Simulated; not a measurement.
Question: The mean radii <r> (bohr) of the occupied orbitals of an atom or ion are listed with their occupations. All-electron calculation, Dirac Kohn-Sham, PBE, spin-unpolarised, spherical densities, finite nucleus; Fermi nuclear charge, rms radius of each element as measured or else 0.836 A^(1/3) + 0.57 fm. Program: a radial shooting solver on a logarithmic mesh with Libxc functionals.

| orbital | occ. | <r> |
|---|---|---|
| 1s1/2 | 2 | 0.01366 |
| 2s1/2 | 2 | 0.05655 |
| 2p1/2 | 2 | 0.04577 |
| 2p3/2 | 4 | 0.05599 |
| 3s1/2 | 2 | 0.1472 |
| 3p1/2 | 2 | 0.1382 |
| 3p3/2 | 4 | 0.1566 |
| 3d3/2 | 4 | 0.1351 |
| 3d5/2 | 6 | 0.1405 |
| 4s1/2 | 2 | 0.3201 |
| 4p1/2 | 2 | 0.3183 |
| 4p3/2 | 4 | 0.3548 |
| 4d3/2 | 4 | 0.3516 |
| 4d5/2 | 6 | 0.3626 |
| 4f5/2 | 6 | 0.3521 |
| 4f7/2 | 8 | 0.3575 |
| 5s1/2 | 2 | 0.6682 |
| 5p1/2 | 2 | 0.6950 |
| 5p3/2 | 4 | 0.7740 |
| 5d3/2 | 4 | 0.8681 |
| 5d5/2 | 6 | 0.8962 |
| 6s1/2 | 2 | 1.480 |
| 6p1/2 | 2 | 1.662 |
| 6p3/2 | 4 | 1.913 |
| 5f5/2 | 3 | 1.533 |
| 6d3/2 | 3 | 3.527 |

Name the element and its charge. Open shells, if any, fill j = l - 1/2 first.

Answer: Z = 92, uranium, charge 0: U in [Rn] 5f3 6d3. The 1s radius gives Z: for a bare nucleus <r> = (2 gamma + 1)/(2Z) with gamma = sqrt(1 - (Z/c)^2), 0.01349 bohr for Z = 92, and screening makes it slightly larger (0.01366 here). The occupations add up to 92, and the charge is Z minus that.

Time and hardware: the run behind this took 0.2 s on one thread of Arm Neoverse V2. The host was shared with other jobs, which can slow a run.
